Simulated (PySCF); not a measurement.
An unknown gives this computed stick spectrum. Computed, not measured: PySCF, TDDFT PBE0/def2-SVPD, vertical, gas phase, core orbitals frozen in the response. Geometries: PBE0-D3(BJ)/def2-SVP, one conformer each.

```tsv
state	E (eV)	f	main configurations (H = HOMO, L = LUMO)
S1	5.01	0.370	H→L (96%)
S2	5.27	0.066	H-1→L (95%)
S3	5.93	0.0022	H-2→L (97%)
S4	6.23	0.0077	H→L+1 (90%)
S5	6.62	0.038	H→L+2 (73%)
S6	6.77	0.044	H→L+3 (52%), H→L+4 (25%)
S7	6.87	0.0096	H→L+4 (54%), H-3→L (15%), H→L+3 (12%)
S8	6.90	0.0079	H-4→L (36%), H-3→L (32%), H-1→L+1 (10%)
S9	6.96	0.042	H-1→L+1 (79%), H→L+3 (10%)
S10	7.09	0.012	H→L+5 (89%)
```

Orbital energies (eV): HOMO-3 -8.92, HOMO-2 -8.23, HOMO-1 -7.17, HOMO -6.48, LUMO -1.00, LUMO+1 0.72, LUMO+2 1.11.

Problem. Which candidate is it?
A. `C(CC)CC(F)=C(F)F`
B. `Cc1cnncc1C1CC1`
C. `C=Cc1ccnn1C1CC1`

Solution. C. Its S1 lies at 5.01 eV; the nearest of the others has S1 at 6.44 eV. S1 is HOMO→LUMO (96%). Löwdin shares by element: HOMO carbon 49% or more, nitrogen 21% or more (atoms not listed hold the other 30%); LUMO carbon 57% or more, nitrogen 9% or more (atoms not listed hold the other 34%). At the same level the other candidates give, for their lowest levels:
- `Cc1cnncc1C1CC1`: 3.57 eV (f 0.004); 4.11 eV (f 0.000); 5.54 eV (f 0.020); 5.69 eV (f 0.014); 5.95 eV (f 0.108); T1 2.78 eV; HOMO -6.50, LUMO -1.27 eV
- `CCCCC(F)=C(F)F`: 6.44 eV (f 0.013); 7.04 eV (f 0.023); 7.20 eV (f 0.038); 7.46 eV (f 0.049); 7.82 eV (f 0.358); HOMO -7.15, LUMO 0.49 eV

The values belong to the conformer `[CH2:1]=[CH:2][c:3]1[cH:4][cH:5][n:6][n:7]1[CH:8]1[CH2:9][CH2:10]1`: C1–C2–C3–C4 -7°, N6–N7–C8–C9 -37°.
Triplets come from the Tamm–Dancoff approximation.

Cost: 3 timed runs behind this (TDDFT PBE0/def2-SVPD; inputs of 18 to 20 atoms) needed 74 s to 4.8 min of wall time each, on one thread of Arm Neoverse V1 (where recorded). Some hosts were shared with other jobs, which can slow a run.
